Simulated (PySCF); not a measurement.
# From a computed spectrum to the compound

A species of 5 atoms with charge 0 has these harmonic modes (PBE0, small Gaussian bases with core potentials, PySCF 2.14.0):

| cm⁻¹ | km/mol | symmetry |
| --- | --- | --- |
| 30 | 21.2 | a1 |
| 89 | 5.7 | b2 |
| 90 | 11.5 | b1 |
| 102 | 0.0 | a2 |
| 127 | 5.9 | a1 |
| 311 | 131.1 | b2 |
| 312 | 28.4 | a1 |
| 2268 | 48.3 | b2 |
| 2268 | 7.0 | a1 |

Question: Which species is it, and in which structure?

Answer: Sm(CN)2 (singlet in the valence; each metal's 4f electrons, 6 of them, lie in its core potential, out of spins and levels):
```xyz
5

Sm    0.0000    0.0000   -0.3029
C     2.3157    0.0000    0.7337
N     3.4495    0.0000    1.0146
C    -2.3157    0.0000    0.7337
N    -3.4495    0.0000    1.0146
```
Ideal gas at 298.15 K and 1 bar: S = 395.6 J/(mol K), Cp = 88.0 J/(mol K), H − H(0 K) = 22.0 kJ/mol (rigid rotor, harmonic modes, spin degeneracy alone, that of the 4f electrons in the core included; the modes under 60 cm⁻¹ make these uncertain). An lcecp potential fixes the number of 4f electrons, so in runs with it no electron can move into or out of that shell.
 Other answers can fit too; this one was computed.

Time and hardware: the PySCF run behind this (5 atoms in its input) took 31 s of wall time on 2 threads of Arm Neoverse V1. The host was shared, so the time is rough.
